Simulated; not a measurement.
Values are calculated unless marked as measured or tabulated.
Task: Excited configurations of the protactinium ion Pa23+: one electron is placed in a higher orbital outside [Kr] 4d10 4f14 5s2 5p5. The ground configuration is [Xe] 4f14. Level of theory: Dirac Kohn-Sham, PBE, spin-unpolarised, spherical densities, finite nucleus; open shells are shared between the two j in proportion to 2j + 1; Fermi nuclear charge, rms radius 5.6995 fm (a radial shooting solver on a logarithmic mesh with Libxc functionals). Excitation = E - E(ground); binding = E(ion) - E, where the ion is the core of charge +24; n* = 24/sqrt(2 binding) in atomic units. These energies are relativistic, and a one-electron ion of charge +24 with no core already has n* below n in this formula (Dirac formula, point nucleus, mean over j: 5d 4.996, 5f 4.998, 6s 5.986, 6p 5.992, 6d 5.996, 6f 5.998, 7s 6.986, 7p 6.991, 7d 6.996, 7f 6.997). The quantum defect is therefore taken as that value minus n*, so that it holds no relativistic shift of the bare ion. Eigenvalue and <r> are those of j = l + 1/2.

outer orbital  excitation (eV)  binding (eV)     n*  quantum defect  eigenvalue (eV)  <r> (bohr)
5d                      124.67        571.69  3.702           1.294          -552.65      0.7812
5f                      248.10        448.26  4.181           0.817          -433.91      0.8640
6p                      293.69        402.67  4.412           1.580          -384.92       1.229
6d                      350.66        345.70  4.761           1.235          -335.52       1.332
6f                      408.51        287.85  5.218           0.780          -280.26       1.474
7s                      406.08        290.29  5.196           1.790          -284.77       1.709
7p                      430.19        266.17  5.426           1.565          -256.57       1.855
7d                      461.26        235.10  5.774           1.222          -229.24       1.998
7f                      493.69        202.67  6.218           0.779          -197.96       2.193

Estimate the row for 6s.

Result: excitation (eV) 248.20; binding (eV) 448.16; n* 4.182; quantum defect 1.805; eigenvalue (eV) -438.08; <r> (bohr) 1.115. The Delta-SCF ionisation energy is 696.36 eV (NIST Atomic Spectra Database: 690 eV, theoretical). Self-interaction in the functional shifts the binding energies and quantum defects, so they are the method's values and not measured ones. Spin polarisation and multiplet splitting are left out, so open shells lie too high by an amount that depends on their filling. Sharing an open shell by 2j + 1 raises it above the true ground level by a part of the spin-orbit splitting, which enters the differences from NIST.

Beside tabulated values, note that spin-unpolarised runs miss the spin-polarisation part of the exchange energy of open shells.

Cost: 12 timed runs behind this took 0.11 to 0.12 s of wall time each (median 0.11 s), on one thread (processor not recorded).
